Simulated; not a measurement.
Input (PBE0/6-31G*):

Input:
```yaml
crystal:
  periodic: [false, false, false]
  atoms:
    - {symbol: Ti, position_ang: [-0.06934582, -0.23089053, -0.09931346]}
    - {symbol: F, position_ang: [1.62590970, -0.16557529, -0.19259398]}
    - {symbol: F, position_ang: [-0.63511666, -0.21570900, 1.50272633]}
    - {symbol: F, position_ang: [-0.82128104, 0.94568335, -1.06736612]}
basis:
  gaussian:
    orbitals: 6-31G*
hamiltonian:
  xc: {name: PBE0}
total_charge: 1
```

Output:

```
Functional definition: PBE0
integrals: 0.03 GiB planned
752 factors; integrals over basis functions are off by at most 8.1e-4 eV
mean field: 0.27 GiB planned
mean field evaluation 1: about -31225.8983 eV, gradient 1.1e2 eV
mean field evaluation 2: about -30667.8676 eV, gradient 5.6e2 eV
mean field evaluation 4: about -31246.2429 eV, gradient 2.3e1 eV
mean field evaluation 8: about -31247.2490 eV, gradient 4.1e-1 eV
mean field evaluation 16: about -31247.2493 eV, gradient 8.0e-5 eV
mean field -31247.24933456 eV, -1148.3152328989 hartree, gradient 7.7e-5 eV, S^2 0.000000; 0 other end points of the search recorded, 0 dependent functions left out
reference -31247.24940953 eV, -1148.3152356537 hartree; 24, 24 occupied and 57, 57 virtual orbitals, 752 factors
Total energy: -31247.24940953 eV, -1148.3152356537 hartree
```
